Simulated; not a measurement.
# Worked example: C3H6 + C2H9GaN2 → C3H7N + C2H8GaN

Species: C3H6 (cyclopropane) `C1CC1`, singlet; C2H9GaN2 `C[CH2][Ga]([NH2])[NH2]`, singlet; C3H7N (cyclopropylamine) `NC1CC1`, singlet; C2H8GaN `C[CH2][GaH][NH2]`, singlet. The partners trade H for NH2: C–H and Ga–NH2 bonds give way to C–NH2 and Ga–H.

Shapes, held fixed at every level: PBE0-D4/def2-TZVP. Flexible molecules stand in one conformer, not always the lowest. Programs: an electronic-structure code. The zero-point and thermal change to 298 K, harmonic and unscaled (PBE0-D4/def2-TZVP), is -4.6 kJ/mol.

At MP2/def2-TZVPP; 1 Eh = 2625.50 kJ/mol:

| species | energy (Eh) |
| --- | --- |
| C3H6 | -117.619932 |
| C2H9GaN2 | -2114.269597 |
| C3H7N | -172.879789 |
| C2H8GaN | -2058.969554 |

Problem. Work out ΔH(298 K) of the reaction at this level.

Solution. 
1. Products less reactants: (-172.879789) + (-2058.969554) − [(-117.619932) + (-2114.269597)] = 0.040186 Eh = +105.5 kJ/mol.
2. With the thermal change: +105.5 + (-4.6) = +100.9 kJ/mol.

Other levels give +79.1 (CCSD(T)/def2-SVP) to +94.7 kJ/mol (B2PLYP/def2-TZVPP). No measured value is set beside it here. Relativity is left out for Ga. Outer-core shells of Ga are correlated in most correlated rows, in sets that cover them unevenly. MP2/def2-TZVPP lies outside the range of all other levels here, so it shouldn't be taken on trust. The median of the other levels is +90.2 kJ/mol.

Run times: 32 timed runs behind this (inputs of 9 to 14 atoms) took 1.4 s to 4.9 min of wall time each (median 6 s), on 2 to 4 threads of Arm Neoverse V1 or Arm Neoverse V2 (where recorded). Of these: CCSD(T)/def2-SVP single point (4 runs), 1.5 to 19 s each; PBE0-D4/def2-TZVP vibrational analysis (4 runs), 63 s to 4.9 min each. This isn't a like-for-like benchmark. Some hosts were shared with other jobs. The program was a development build.
